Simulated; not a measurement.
Calculated with an electronic-structure code (gas phase, PBE0-D4/def2-TZVP geometries, no zero-point term in ΔE). CBS: MP2 limit from def2 TZ/QZ plus the TZ coupled-cluster correction, frozen cores. Functionals use def2-TZVPP. For Ge outer-core shells are correlated without core-valence functions, which leaves a few kJ/mol of doubt a bond. Scalar relativity is left out up to krypton. One conformer a species, not always the lowest.

`O[SiH2]S[SiH](Cl)Cl` + `C[NH][GeH2][Cl]` → `[Cl][GeH2][NH][SiH](Cl)Cl` + `CS[SiH2]O`  (redistribution)

```
        level  ΔE (kJ/mol)
          PBE        -17.7
HF/def2-QZVPP        -41.7
```

What does CCSD(T)/CBS give? (An estimate is asked.)

Computed: -28.7 kJ/mol. The listed levels differ from it by 11.0, -13.0 kJ/mol.

Largest T1 diagnostic among the species: 0.011.

From PBE to PBE0 (25 % exact exchange), in def2-TZVPP and without D4, ΔE moves by −4.2 kJ/mol. In def2-TZVPP, CCSD(T) changes the Hartree–Fock value by +10.2 kJ/mol (the triples alone add +2.3 kJ/mol) and MP2 changes it by +11.3 kJ/mol.

CCSD(T)/CBS has its own doubt, a few kJ/mol and more with outer-core shells, so smaller differences from it don't rank the levels.

Wall times of runs on species here: PBE0-D4/def2-TZVP vibrational analysis (2 runs), 1.8 to 3 min each. They ran on 2 to 4 threads of Arm Neoverse V1 or Intel Xeon at 2.8 GHz. Shared hosts; development build.
